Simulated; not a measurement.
Input:

Input:
```yaml
crystal:
  periodic: [false, false, false]
  atoms:
    - {symbol: B, position_ang: [0.00000000, 0.00000000, 0.00000000]}
    - {symbol: H, position_ang: [0.00000000, 0.00000000, 1.17438077]}
    - {symbol: H, position_ang: [-0.00000000, -0.00000000, -1.17438077]}
basis:
  gaussian:
    orbitals: cc-pVTZ
total_charge: 1
magnetization: {spin_polarized: false}
correlation: {method: ccsd_t, electrons: outside_noble_gas}
```

Predict the final energy.

-25.56506 Eh (CCSD(T)/cc-pVTZ). The basis has 58 functions.
